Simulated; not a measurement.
C₄H₆Cd⁺, that is Cd(vinyl)2 with one electron fewer. Total charge 1; doublet. Geometry PBE0-D4/def2-SVP, that of the neutral singlet; atoms count from 1.

```xyz
11

Cd    0.413    0.126   -0.227
C     1.516   -0.747    1.326
C     1.185   -0.672    2.623
H     2.428   -1.313    1.088
H     0.298   -0.137    2.983
H     1.789   -1.148    3.408
C    -0.712    0.991   -1.769
C    -1.848    0.473   -2.257
H    -0.373    1.933   -2.222
H    -2.286   -0.463   -1.887
H    -2.410    0.958   -3.067
```

In the def2 sets Cd takes a core potential; there is no spin–orbit coupling.

Question: Estimate the Mulliken populations from the PBE0/def2-TZVP orbitals of the program.

Answer: 
| atom | charge (e) | spin (α − β) | d electrons |
| --- | --- | --- | --- |
| Cd1 | 0.71 | -0.04 | 9.92 |
| C2 | -0.19 | 0.45 | – |
| C3 | -0.29 | -0.06 | – |
| H4 | 0.22 | 0.05 | – |
| H5 | 0.19 | 0.03 | – |
| H6 | 0.21 | 0.06 | – |
| C7 | -0.19 | 0.45 | – |
| C8 | -0.29 | -0.06 | – |
| H9 | 0.22 | 0.05 | – |
| H10 | 0.19 | 0.03 | – |
| H11 | 0.21 | 0.06 | – |
Mulliken values and Mayer orders depend strongly on the basis.

Question: Where does the spin sit?

Answer: Summed by element: Cd -0.04, C 0.77, H 0.27, of 1 unpaired in all. Largest on single atoms: C7 0.45, C2 0.45, C3 -0.06.

Question: And the Mayer bond orders between bonded heavy atoms (over 0.3)?

Answer: Cd1–C2 0.66 (2.10 Å); Cd1–C7 0.66 (2.10 Å); C2–C3 2.05 (1.34 Å); C7–C8 2.05 (1.34 Å).
